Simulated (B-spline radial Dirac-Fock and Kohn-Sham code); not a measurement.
# Cf⁴⁵⁺: scattering cross sections and density moments

System: Cf⁴⁵⁺, configuration 1s2 2s2 2p6 3s2 3p6 3d10 4s2 4p6 4d10 4f7.

These are calculated numbers from an atomic code on a B-spline grid; the model is configuration-average Dirac-Fock orbitals.

- Sum of ⟨r⟩: 10.12 bohr
- Sum of ⟨r²⟩: 2.852 bohr²
- Sum of ⟨1/r⟩: 813.78 per bohr
- Langevin diamagnetic susceptibility: -2.26 × 10⁻⁶ cm³/mol
- Lamb shielding (α²/3)Σ⟨1/r⟩: 14440 ppm

Coherent scattering is the Thomson cross section weighted by f₀², without anomalous dispersion; incoherent scattering is Klein-Nishina weighted by S. The Lamb formula is the non-relativistic shielding expression. Electron correlation is left out. A dash stands where the photon energy is too low for the impulse approximation behind that column.

| hν (keV) | coherent (b) | incoherent (b) | incoherent per electron (b) |
| --- | --- | --- | --- |
| 2 | 1850 | – | – |
| 8.0478 | 1597 | – | – |
| 17.4793 | 1024 | 6.006 | 0.113 |
| 20 | 900.1 | 7.045 | 0.133 |
| 30 | 569.9 | 10.51 | 0.198 |
| 50 | 295.7 | 14.89 | 0.281 |
| 500 | 6.071 | 14.49 | 0.273 |
| 1000 | 1.629 | 10.93 | 0.206 |

Incoherent scattering overtakes coherent scattering between 50 and 500 keV.
